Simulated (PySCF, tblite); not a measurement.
Isomers of C3H11OSi3 (doublet state). Method: GFN2-xTB as coded in tblite; computed harmonic values from a numerical Hessian at the method's own geometry, unscaled. Against measured fundamentals such values can be off by several per cent, at times by over 20. Modes of hydrogen on silicon can be 10 to 20 % off. One conformer each. Open shells enter through the occupations alone, without spin polarisation, and single modes of such species can be off by tens of per cent.

Electronic energies: B3LYP/pcH-1 single points on the GFN2-xTB geometries (PySCF, gas phase).

| SMILES | electronic energy, lowest = 0 (kcal/mol) |
| --- | --- |
| [SiH3]O[SiH]C[SiH]1CC1 | 3.1 |
| [SiH3]O[SiH2][CH][SiH]1CC1 | 5.1 |
| [SiH3]O[Si]([SiH3])C1CC1 | 4.3 |
| [SiH3]O[SiH2]C[Si]1CC1 | 0.0 |

Question: How do GFN2-xTB zero-point energies change the relative energies?

Answer: 
```csv
SMILES,ZPE (kcal/mol),of it from modes above 1550 cm⁻¹,electronic (kcal/mol),"with ZPE, lowest = 0 (kcal/mol)",lowest mode (cm⁻¹),rings
[SiH3]O[SiH2]C[Si]1CC1,78.3,42.1,0.0,0.0,29,1
[SiH3]O[SiH]C[SiH]1CC1,78.1,42.1,3.1,3.0,5i,1
[SiH3]O[Si]([SiH3])C1CC1,77.4,41.0,4.3,3.4,45,1
[SiH3]O[SiH2][CH][SiH]1CC1,75.3,41.1,5.1,2.2,33,1
```

The zero-point energies span 3.0 kcal/mol, from `[SiH3]O[SiH2][CH][SiH]1CC1` to `[SiH3]O[SiH2]C[Si]1CC1`. Slightly imaginary modes are left out of the zero-point energy: `[SiH3]O[SiH]C[SiH]1CC1` 5.4i cm⁻¹. The lowest isomer stays, but the order above it changes.

Question: And how do the electronic energies of GFN2-xTB itself compare?

Answer: `[SiH3]O[SiH2]C[Si]1CC1` 24.2; `[SiH3]O[SiH]C[SiH]1CC1` 28.4; `[SiH3]O[Si]([SiH3])C1CC1` 0.0; `[SiH3]O[SiH2][CH][SiH]1CC1` 24.3 kcal/mol, lowest = 0. Against the energies above, taken from the same isomer `[SiH3]O[SiH2]C[Si]1CC1`, the largest difference is 28.5 kcal/mol.

Question: What do entropy and thermal enthalpy add at 298.15 K and 1 bar (rigid rotor, harmonic oscillator, one conformer each)?

Answer: 
| SMILES | point group | symmetry number | S (cal/(mol K)) | H − H(0) (kcal/mol) | ZPE + H − H(0) − TS (kcal/mol) |
| --- | --- | --- | --- | --- | --- |
| [SiH3]O[SiH2]C[Si]1CC1 | C1 | 1 | 111.1 | 7.97 | 53.1 |
| [SiH3]O[Si]([SiH3])C1CC1 | C1 | 1 | 112.5 | 8.19 | 52.0 |
| [SiH3]O[SiH2][CH][SiH]1CC1 | C1 | 1 | 111.9 | 8.20 | 50.2 |

S holds R ln(2S + 1) for the spin.

Not tabulated: `[SiH3]O[SiH]C[SiH]1CC1` (lowest mode only 5i cm⁻¹).

Wall time of the runs with 18 atoms in the input: PySCF (4 runs), 2.4 to 4.3 min each. They ran on one thread of various AMD EPYC, Arm Neoverse and Intel Xeon processors. The times give a sense of scale. The hosts were shared with other jobs, which can slow a run.
